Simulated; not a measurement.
Neutral darmstadtium, 110 electrons, occupied as [Rn] 5f14 6d9 7s1 (a chosen configuration; the ground configuration is not known).

All-electron calculation, scalar-relativistic Kohn-Sham, r2SCAN, spin-polarised, spherical densities, finite nucleus; open shells are filled with parallel spins first (spin-orbit coupling, left out, can overturn this in heavy ions); meta-GGA in the generalised Kohn-Sham scheme; Fermi nuclear charge, rms radius 6.05 fm (estimated from 0.836 A^(1/3) + 0.57 fm). Program: a radial shooting solver on a logarithmic mesh with Libxc functionals.

Energy parts (eV):
part                       energy
total                 -1215806.07
kinetic                1584237.65
electron-nucleus      -3218215.86
Hartree                 436100.21
exchange-correlation    -17928.06

Orbitals (lengths in bohr, moments of r in powers of bohr; <r^-3> diverges for s and p1/2; r(90%) holds 90 % of the orbital's charge):
orbital  occ.  eigenvalue (eV)      <r>  r(90%)  <r^-3>
1s up       1        -183101.6  0.01016  0.0193       -
1s down     1        -183101.6  0.01016  0.0193       -
2s up       1        -36979.80  0.04261  0.0674       -
2s down     1        -36979.75  0.04261  0.0674       -
2p up       3        -28144.63  0.04255  0.0700  106500
2p down     3        -28144.59  0.04255  0.0700  106500
3s up       1        -9873.663   0.1110   0.164       -
3s down     1        -9873.647   0.1110   0.164       -
3p up       3        -7504.730   0.1201   0.180   27840
3p down     3        -7504.714   0.1201   0.180   27840
3d up       5        -6005.180   0.1108   0.171    2503
3d down     5        -6005.147   0.1108   0.171    2503
4s up       1        -2793.915   0.2370   0.339       -
4s down     1        -2793.870   0.2370   0.339       -
4p up       3        -2025.377   0.2644   0.381    8027
4p down     3        -2025.339   0.2644   0.381    8027
4d up       5        -1451.960   0.2731   0.402   679.6
4d down     5        -1451.912   0.2731   0.402   679.6
4f up       7        -912.1636   0.2601   0.396   158.8
4f down     7        -912.1164   0.2601   0.396   158.8
5s up       1        -706.3445   0.4715   0.663       -
5s down     1        -706.2385   0.4715   0.663       -
5p up       3        -454.1318   0.5426   0.767    2224
5p down     3        -454.0387   0.5426   0.767    2224
5d up       5        -247.0622   0.6138   0.885   165.9
5d down     5        -246.9652   0.6138   0.885   165.9
6s up       1        -119.7686   0.9794    1.38       -
6s down     1        -119.5194   0.9781    1.38       -
5f up       7         -56.5314   0.7521    1.14   27.25
5f down     7         -56.3774   0.7512    1.14   27.29
6p up       3         -54.1604    1.237    1.77   412.5
6p down     3         -53.5880    1.230    1.76   417.6
7s up       1          -8.8862    2.604    3.82       -
7s down     0          -7.1178    2.678    3.98       -
6d up       5          -6.3708    1.932    3.00   14.92
6d down     4          -5.1457    1.927    3.01   15.38

The highest occupied level is 6d down at -5.146 eV. The configuration is held as typed, so some empty levels lie below it. The density falls to 0.001 e/bohr^3 at r = 4.40 bohr. Spin moment in Bohr magnetons: 2.

The calculation behind this needed 0.32 s on one thread (processor not recorded).
